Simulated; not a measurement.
```yaml
crystal:
  periodic: [false, false, false]
  atoms:
    - {symbol: Li, position_ang: [-0.894819, -0.837860, -4.034175]}
    - {symbol: F, position_ang: [-1.041281, -1.761405, -2.508113]}
    - {symbol: Li, position_ang: [-1.006226, -0.924595, -0.911615]}
    - {symbol: F, position_ang: [-0.977053, -1.074833, 0.930591]}
    - {symbol: Li, position_ang: [-1.734275, -0.806258, 2.535138]}
    - {symbol: F, position_ang: [-0.945986, -0.968972, 4.127138]}
    - {symbol: F, position_ang: [-0.968982, 0.946529, -4.126904]}
    - {symbol: Li, position_ang: [-0.806223, 1.734773, -2.534900]}
    - {symbol: F, position_ang: [-1.074848, 0.977209, -0.930549]}
    - {symbol: Li, position_ang: [-0.924563, 1.006068, 0.911670]}
    - {symbol: F, position_ang: [-1.761255, 1.040922, 2.508258]}
    - {symbol: Li, position_ang: [-0.837864, 0.894242, 4.034379]}
    - {symbol: F, position_ang: [0.968382, -0.945963, -4.127192]}
    - {symbol: Li, position_ang: [0.805888, -1.734415, -2.535262]}
    - {symbol: F, position_ang: [1.074713, -0.977048, -0.930847]}
    - {symbol: Li, position_ang: [0.924723, -1.006176, 0.911394]}
    - {symbol: F, position_ang: [1.761584, -1.041281, 2.507884]}
    - {symbol: Li, position_ang: [0.838387, -0.894827, 4.034139]}
    - {symbol: Li, position_ang: [0.894253, 0.838410, -4.034183]}
    - {symbol: F, position_ang: [1.040933, 1.761760, -2.508023]}
    - {symbol: Li, position_ang: [1.006172, 0.924748, -0.911622]}
    - {symbol: F, position_ang: [0.977206, 1.074722, 0.930622]}
    - {symbol: Li, position_ang: [1.734626, 0.805892, 2.535037]}
    - {symbol: F, position_ang: [0.946515, 0.968378, 4.127155]}
basis:
  gaussian: {orbitals: def2-SVP}
hamiltonian: {xc: {name: TPSS}}
scf: {lower_state_search: light}
```

```sh
$ dft run in.yaml --threads 4 --pin off --events-out ev --progress --plain --max-ram 6963MiB
```

It prints (some lines left out):

```
Error: YAML parse error: error: line 30 column 19: hamiltonian.xc: no functional is named "TPSS"; the names, which are not case-sensitive, are SVWN5, SPW92, PBE, PBE0, PBEsol, revPBE, revPBE0, RPBE, rPW86-PBE, HSE06, wPBEh, LC-wPBE, HISS, HF, BLYP, B3LYP, B3LYP5, BHLYP, CAM-B3LYP, r2SCAN, r2SCANh, r2SCAN0, r2SCAN50, B97, wB97, wB97X, wB97X-V, B97M-V, wB97M-V, B2PLYP, B2GP-PLYP, PBE0-DH, PBE-QIDH
  --> <input>:30:19
   |
28 | basis:
29 |   gaussian: {orbitals: def2-SVP}
30 | hamiltonian: {xc: {name: TPSS}}
   |                   ^ hamiltonian.xc: no functional is named "TPSS"; the names, which are not case-sensitive, are SVWN5, SPW92, PBE, PBE0, PBEsol, revPBE, revPBE0, RPBE, rPW86-PBE, HSE06, wPBEh, LC-wPBE, HISS, HF, BLYP, B3LYP, B3LYP5, BHLYP, CAM-B3LYP, r2SCAN, r2SCANh, r2SCAN0, r2SCAN50, B97, wB97, wB97X, wB97X-V, B97M-V, wB97M-V, B2PLYP, B2GP-PLYP, PBE0-DH, PBE-QIDH
31 | scf: {lower_state_search: light}
   |
```

In this input the method's name isn't one that the program takes here. The program refused the input.

Timing: the run behind this (24 atoms in its input) lasted 0.05 s of wall time on 4 threads of Arm Neoverse V2. The host was shared with other jobs. The program was a development build.
